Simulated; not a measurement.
Results of a calculation; reference values are marked as such.
Fractional charge and spin in the 6p shell of polonium: the spin-up occupation runs from 1 to 2 and the spin-down occupation from 0 to 1; the fullest corner is Po+, [Hg] 6p(up 2, down 1). Code: a radial shooting solver on a logarithmic mesh with Libxc functionals. Model: scalar-relativistic Kohn-Sham, BLYP, spin-polarised, spherical densities, finite nucleus; Fermi nuclear charge, rms radius of each element as measured or else 0.836 A^(1/3) + 0.57 fm. Energy (eV) minus the two flat planes that join the four corners (they meet along the diagonal where the two added fractions sum to one electron); zero is where a piecewise linear energy would lie.

down \ up       1    1.25     1.5    1.75       2
0           0.000  -0.822  -1.091  -0.815   0.000
0.25       -0.801  -1.035  -0.727   0.116  -0.739
0.5        -1.063  -0.718   0.158  -0.668  -0.979
0.75       -0.793   0.121  -0.671  -0.951  -0.728
1           0.000  -0.753  -0.998  -0.744   0.000

Corners above the fullest one (they belong to Po2+ and the next ion): (up 2, down 0) 16.402 eV, (up 1, down 1) 17.054 eV, (up 1, down 0) 42.359 eV. With half an added electron in each spin the energy lies 0.158 eV from the planes, and with half an added electron in spin up alone -1.091 eV. The planes are only a guide here: the flat-plane condition holds for ground states with one frontier orbital, while this shell is degenerate and averaged over m.

Cost: 25 timed runs behind this took 0.39 to 6.1 s of wall time each (median 0.4 s), on one thread (processor not recorded).
